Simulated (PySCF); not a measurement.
**Which basis set comes closest?**

Molecule: `C1(Br)=CC=CC=C1N`, C$_{6}$H$_{6}$BrN.

Mapped SMILES: `[NH2:1][c:2]1[cH:3][cH:4][cH:5][cH:6][c:7]1[Br:8]`. Hydrogens are named by the atom that carries them.

Geometry PBE0-D3(BJ)/def2-SVP throughout; GIAO in PySCF, gas phase, one conformer, non-relativistic; equivalent atoms averaged; functional PBE0.

Reference values (measured; solution, DMSO-d6; Viesser, Ducati, Tormena, Autschbach, PCCP 2018 (ESI)): δ(C7) = 107.4 ppm. Computed shifts are taken against TMS, calculated as an isolated molecule at each level.

How do the basis sets STO-3G, pcSseg-0, 6-31G, 6-31G*, cc-pVDZ, def2-SVP, pcSseg-1, aug-cc-pVDZ, def2-TZVP perform against the reference? Times are CPU seconds on 1 thread of an Arm Neoverse V2, shared host.

Results:


```tsv
basis set	functions	C7	abs. error C	core-s
STO-3G	59	107.4	0.0	6.7
pcSseg-0	100	125.8	18.4	9.9
6-31G	102	115.9	8.5	14
6-31G*	142	112.8	5.4	21
cc-pVDZ	155	120.0	12.6	20
def2-SVP	160	117.2	9.8	23
pcSseg-1	190	121.8	14.4	23
aug-cc-pVDZ	251	120.0	12.6	42
def2-TZVP	301	124.3	16.9	52
```

For ¹³C the closest is STO-3G (0.0 ppm) and the furthest pcSseg-0 (18.4 ppm). Where a smaller basis beats a larger one, errors probably cancel. One molecule is a small sample, and vibrational and solvent effects are absent from the calculation.

Relativistic effects, spin–orbit coupling among them, are left out; they matter for Br and for the light atoms bonded to it.

A small basis that lands close on one nucleus may do so by chance; judge by the trend and by all nuclei.
